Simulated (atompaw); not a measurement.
## Cutoff test, Cr (Z = 24), PAW (atompaw)

| Item | Value |
| --- | --- |
| Element | chromium |
| Generator | atompaw 4.2.0.5 |
| Type | PAW |
| Functional | LDA (PW92) |
| Relativity | scalar-relativistic |
| Frozen core | [Ne] |
| Valence charge | 14 |
| Reference configuration | 3s2 3p6 3d5 4s0 4p0 (charge +1) |
| Partial waves | 3s (bound); 4s (bound, empty); 3p (bound); 4p (bound, empty); 3d (bound); 3d channel at 0.5 Ry |
| Local potential | vpsmatchnc scheme with l = 3 at 0 Ry, radius 1.85 bohr |
| Core correction | smooth core density matched at 1.75 bohr |
| Augmentation charge | sinc compensation charge, radius 2.05 bohr; PAW radius 2.30 bohr; waves and projectors: bloechl |

The pseudo-atom Hamiltonian at the reference potential is diagonalised in spherical Bessel functions j_l(qr) that vanish at 20 bohr, with q² up to the cutoff. All-electron valence levels (Ry): 3s -5.9266, 4s -0.7482, 3p -3.8556, 4p -0.4481, 3d -0.7468.

Question: How do the lowest levels (Ry) of each channel move with the cutoff, and are there ghosts?

Answer:

```json
{"cutoff (Ry)": "8", "s #1": "-2.0491", "s #2": "-0.5897", "p #1": "-1.8532", "p #2": "-0.3090", "p #3": "-0.1062", "d #1": "-0.2783", "f #1": "-0.0510", "Σ f·Δε (mRy)": "22111.5"}
{"cutoff (Ry)": "15", "s #1": "-4.2527", "s #2": "-0.7113", "p #1": "-2.9184", "p #2": "-0.3853", "p #3": "-0.1253", "d #1": "-0.4388", "f #1": "-0.0510", "Σ f·Δε (mRy)": "10511.2"}
{"cutoff (Ry)": "21", "s #1": "-5.2626", "s #2": "-0.7318", "p #1": "-3.3492", "p #2": "-0.4125", "p #3": "-0.1314", "d #1": "-0.5807", "f #1": "-0.0510", "Σ f·Δε (mRy)": "5197.0"}
{"cutoff (Ry)": "35", "s #1": "-5.8158", "s #2": "-0.7451", "p #1": "-3.7744", "p #2": "-0.4412", "p #3": "-0.1377", "d #1": "-0.7082", "f #1": "-0.0510", "Σ f·Δε (mRy)": "901.8"}
{"cutoff (Ry)": "50", "s #1": "-5.9135", "s #2": "-0.7479", "p #1": "-3.8421", "p #2": "-0.4469", "p #3": "-0.1389", "d #1": "-0.7416", "f #1": "-0.0510", "Σ f·Δε (mRy)": "133.4"}
{"cutoff (Ry)": "70", "s #1": "-5.9254", "s #2": "-0.7482", "p #1": "-3.8543", "p #2": "-0.4480", "p #3": "-0.1391", "d #1": "-0.7463", "f #1": "-0.0510", "Σ f·Δε (mRy)": "13.0"}
{"cutoff (Ry)": "90", "s #1": "-5.9264", "s #2": "-0.7482", "p #1": "-3.8555", "p #2": "-0.4481", "p #3": "-0.1392", "d #1": "-0.7467", "f #1": "-0.0510", "Σ f·Δε (mRy)": "1.5"}
{"cutoff (Ry)": "120", "s #1": "-5.9265", "s #2": "-0.7482", "p #1": "-3.8556", "p #2": "-0.4481", "p #3": "-0.1392", "d #1": "-0.7468", "f #1": "-0.0510", "Σ f·Δε (mRy)": "0.1"}
{"cutoff (Ry)": "400", "s #1": "-5.9266", "s #2": "-0.7482", "p #1": "-3.8556", "p #2": "-0.4481", "p #3": "-0.1392", "d #1": "-0.7468", "f #1": "-0.0510", "Σ f·Δε (mRy)": "0.0"}
```

Result: no extra level below or beside the all-electron valence levels (s, p, d, f tested); 10 mRy is reached at 80 Ry and 1 mRy at 100 Ry.

The atompaw run behind this took 2.9 s of wall time on one thread (processor not recorded).
